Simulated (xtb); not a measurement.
xtb input (GFN2-xTB):

```bash
xtb mol.xyz --gfn 2 --ohess tight --chrg 1 --uhf 3
```
mol.xyz:
```
4

Fe    -0.02261531    -0.02750129     0.52378804
O     -0.03871548     0.02989579     2.13419047
H      0.37306105    -0.02670985    -1.29652564
H     -0.41290629     0.01267729    -1.30180865
```

End of the output:

```
optimized geometry written to: xtbopt.xyz

           -------------------------------------------------
          | TOTAL ENERGY               -7.631543120451 Eh   |
          | TOTAL ENTHALPY             -7.614088255379 Eh   |
          | TOTAL FREE ENERGY          -7.645351007182 Eh   |
          | GRADIENT NORM               0.000031810052 Eh/α |
          | HOMO-LUMO GAP               0.384257919542 eV   |
           -------------------------------------------------

------------------------------------------------------------------------
------------------------------------------------------------------------
 total:
 SCF:
 ANC optimizer:
 analytical hessian:
```
